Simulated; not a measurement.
All-electron atom: Po32+ in [Kr] 4d10 4f6. Method: Dirac Kohn-Sham, PBE, spin-unpolarised, spherical densities, finite nucleus; open shells fill j = l - 1/2 first; Fermi nuclear charge, rms radius 5.5628 fm; computed with a radial shooting solver on a logarithmic mesh with Libxc functionals.

Radial electron density D(r) = 4 pi r^2 rho(r):

| r (bohr) | D(r) (e/bohr) |
|---|---|
| 0.001237 | 19.27 |
| 0.001572 | 26.65 |
| 0.002015 | 36.63 |
| 0.002562 | 48.84 |
| 0.003256 | 63.50 |
| 0.004173 | 80.59 |
| 0.005305 | 97.49 |
| 0.006744 | 112.3 |
| 0.008642 | 122.3 |
| 0.01099 | 124.4 |
| 0.01408 | 119.0 |
| 0.0179 | 111.6 |
| 0.02275 | 111.0 |
| 0.02916 | 124.4 |
| 0.03706 | 146.1 |
| 0.04712 | 158.8 |
| 0.06038 | 148.3 |
| 0.07676 | 129.4 |
| 0.09758 | 131.1 |
| 0.125 | 147.9 |
| 0.159 | 134.3 |
| 0.2021 | 91.76 |
| 0.259 | 75.60 |
| 0.3292 | 85.60 |
| 0.4185 | 68.61 |
| 0.5363 | 29.13 |
| 0.6817 | 6.357 |
| 0.8667 | 0.6353 |
| 1.111 | 0.02192 |

D(r) has 4 maxima, at r = 0.0104, 0.0479, 0.131, 0.334 bohr, and minima at 0.0205, 0.0852, 0.249 bohr, inside which lie 2.03, 11.04, 29.99 electrons.

Time and hardware: the calculation behind this took 0.12 s of wall time on one thread (processor not recorded).
